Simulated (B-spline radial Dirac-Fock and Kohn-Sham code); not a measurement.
**EELS cross sections of the Mt O2 edge**

System: the Mt atom in the configuration [Rn] 5f14 6d7 7s2 (predicted ground configuration). Model: the first Born approximation with generalised oscillator strengths from a Dirac-Hartree-Slater potential (longitudinal and transverse terms; continuum final states only, so no white lines or fine structure). Program: a radial atomic solver. The edge is taken at 583.2 eV (orbital energy of the model).

Input of the calculation (task.json; shells as n, l, electrons):

```json
{"items": [{
  "Z": 109,
  "q": 0,
  "cfg": [[1, 0, 2], [2, 0, 2], [2, 1, 6], [3, 0, 2], [3, 1, 6], [3, 2, 10], [4, 0, 2], [4, 1, 6], [4, 2, 10], [4, 3, 14], [5, 0, 2], [5, 1, 6], [5, 2, 10], [5, 3, 14], [6, 0, 2], [6, 1, 6], [6, 2, 7], [7, 0, 2]],
  "A": 277,
  "rrms": 6.0196,
  "do": "eels",
  "beams": [[60, 50], [60, 100], [80, 5], [80, 20], [80, 100], [120, 10], [120, 20], [120, 100], [200, 5], [200, 20], [200, 50], [200, 100], [300, 10], [300, 100]]
}]}
```

Launch: `python xray2_run.py task.json out`

Partial cross sections σ(β, Δ) in barn, integrated over a window Δ above the edge and up to the collection semi-angle β, for parallel illumination:

| E₀ (kV) | β (mrad) | Δ = 25 eV | Δ = 50 eV | Δ = 100 eV | Δ = 200 eV | Δ = 300 eV |
| --- | --- | --- | --- | --- | --- | --- |
| 60 | 50 | 222 | 443 | 818 | 1300 | 1530 |
| 60 | 100 | 319 | 667 | 1370 | 2460 | 3030 |
| 80 | 5 | 24.8 | 46.2 | 76.4 | 110 | 126 |
| 80 | 20 | ? | ? | ? | ? | ? |
| 80 | 100 | 265 | 556 | 1150 | 2110 | 2630 |
| 120 | 10 | 54.6 | 104 | 175 | 260 | 303 |
| 120 | 20 | 93.1 | 180 | 313 | 472 | 554 |
| 120 | 100 | 205 | 430 | 894 | 1660 | 2090 |
| 200 | 5 | 32.5 | 61.2 | 103 | 152 | 177 |
| 200 | 20 | 88.3 | 172 | 306 | 471 | 555 |
| 200 | 50 | 144 | 299 | 602 | 1070 | 1310 |
| 200 | 100 | 152 | 319 | 662 | 1230 | 1560 |
| 300 | 10 | 55.3 | 106 | 183 | 275 | 324 |
| 300 | 100 | 126 | 263 | 544 | 1010 | 1270 |

Question: Give the row for 80 kV and 20 mrad.

Answer: 98.9 b for 25 eV, 190 b for 50 eV, 326 b for 100 eV, 487 b for 200 eV, 571 b for 300 eV.
